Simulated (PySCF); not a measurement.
## Electron correlation in Mt⁸²⁺ (meitnerium, charge +82)

Starting occupation: [Ar] 3d9, 3d3/2 with m_j = -3/2, -1/2, +1/2, +3/2, 3d5/2 with m_j = -3/2, -1/2, +1/2, +3/2, +5/2. All numbers are calculated (PySCF 2.14, X2C-1e with screened-nucleus spin-orbit coupling, Gaussian nucleus, in an even-tempered Gaussian basis (14 s from 35 bohr⁻², ratio 2.8; 13 p from 45 bohr⁻², ratio 2.8; 8 d from 45 bohr⁻², ratio 2.8; 3 f from 160 bohr⁻², ratio 3)). Frozen: [Ne]; 17 electrons correlated; the 58 highest virtual spinors left out.

MP2 pair energies summed by pair of shells (mhartree):

| pair | energy | share (%) |
| --- | --- | --- |
| 3d3/2-3d5/2 | -154.68 | 23.8 |
| 3d5/2-3d5/2 | -87.61 | 13.5 |
| 3d5/2-3p3/2 | -79.84 | 12.3 |
| 3d3/2-3p3/2 | -60.79 | 9.3 |
| 3d3/2-3d3/2 | -57.99 | 8.9 |
| 3p1/2-3p3/2 | -30.69 | 4.7 |
| 3p3/2-3p3/2 | -29.31 | 4.5 |
| 3d5/2-3p1/2 | -29.03 | 4.5 |
| 3d5/2-3s1/2 | -27.56 | 4.2 |
| 3d3/2-3p1/2 | -23.08 | 3.5 |
| 3d3/2-3s1/2 | -23.04 | 3.5 |
| 3p3/2-3s1/2 | -21.08 | 3.2 |
| 3p1/2-3s1/2 | -12.45 | 1.9 |
| 3p1/2-3p1/2 | -7.71 | 1.2 |
| 3s1/2-3s1/2 | -5.68 | 0.9 |

Total MP2 correlation energy: -650.54 mhartree.

At this charge the one-electron X2C treatment keeps the bare 1/r₁₂, with no two-electron picture change or Breit term. The effect here is smaller than on the frozen 1s shell.

The PySCF run behind this took 1.9 s on one thread of Arm Neoverse V2. The host was shared, so the time is rough. Work shared with other runs, such as the integrals, isn't counted.
